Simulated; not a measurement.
All-electron atom: Fr in [Rn] 7s1.

Calculated with a radial shooting solver on a logarithmic mesh with Libxc functionals: Dirac Kohn-Sham, PBE, spin-unpolarised, spherical densities, point nucleus; speed of light set to 274.072 atomic units (2 times the physical value, a model run).

Energy parts (hartree):
part                       energy
total                 -22867.9565
kinetic                23678.5955
electron-nucleus      -55063.5330
Hartree                 8922.1992
exchange-correlation    -405.2181

Orbitals (lengths in bohr, moments of r in powers of bohr; r(max) is where P^2 peaks; r(90%) holds 90 % of the orbital's charge):
orbital  occ.  eigenvalue (hartree)   <1/r>   r(max)  r(90%)       <r^4>  small-component weight
1s1/2       2             -3375.257   91.12  0.01095  0.0301   3.725e-07                2.55e-02
2s1/2       2             -585.9159   21.80  0.06028   0.108  0.00005727                5.76e-03
2p1/2       2             -565.2699   21.83  0.04608  0.0958  0.00003513                5.79e-03
2p3/2       4             -543.8989   20.70  0.04795  0.0987  0.00003950                5.61e-03
3s1/2       2             -144.0721   8.416   0.1649   0.259    0.001915                1.97e-03
3p1/2       2             -134.2380   8.367   0.1544   0.251    0.001666                1.96e-03
3p3/2       4             -129.4555   8.069   0.1581   0.256    0.001814                1.91e-03
3d3/2       4             -111.6356   8.003   0.1232   0.231    0.001173                1.89e-03
3d5/2       6             -110.3967   7.918   0.1243   0.232    0.001207                1.87e-03
4s1/2       2             -34.45293   3.726   0.3638   0.548     0.03927                6.88e-04
4p1/2       2             -30.03748   3.639   0.3611   0.555     0.04099                6.65e-04
4p3/2       4             -28.84203   3.534   0.3684   0.566     0.04440                6.45e-04
4d3/2       4             -20.88631   3.366   0.3574   0.580     0.04837                5.97e-04
4d5/2       6             -20.60823   3.336   0.3598   0.584     0.04965                5.90e-04
4f5/2       6              -9.81863   3.060   0.3108   0.609     0.05918                5.07e-04
4f7/2       8              -9.74511   3.048   0.3118   0.612     0.05999                5.04e-04
5s1/2       2              -6.83383   1.654   0.7690    1.16      0.7939                2.02e-04
5p1/2       2              -5.22500   1.555   0.7989    1.23       1.009                1.82e-04
5p3/2       4              -4.96887   1.515   0.8152    1.26       1.099                1.75e-04
5d3/2       4              -2.32892   1.288   0.9006    1.50       2.182                1.31e-04
5d5/2       6              -2.28317   1.277   0.9067    1.51       2.251                1.29e-04
6s1/2       2              -0.87459  0.6637    1.735    2.77       25.96                4.02e-05
6p1/2       2              -0.48302  0.5663    1.953    3.29       51.39                2.92e-05
6p3/2       4              -0.45008  0.5496    2.002    3.39       57.75                2.76e-05
7s1/2       1              -0.07302  0.2048    5.124    8.91        2685                3.59e-06

The highest occupied level is 7s1/2 at -1.987 eV. The density falls to 0.001 e/bohr^3 at r = 4.85 bohr.

The run behind this took 0.25 s (wall time) on one thread (processor not recorded).
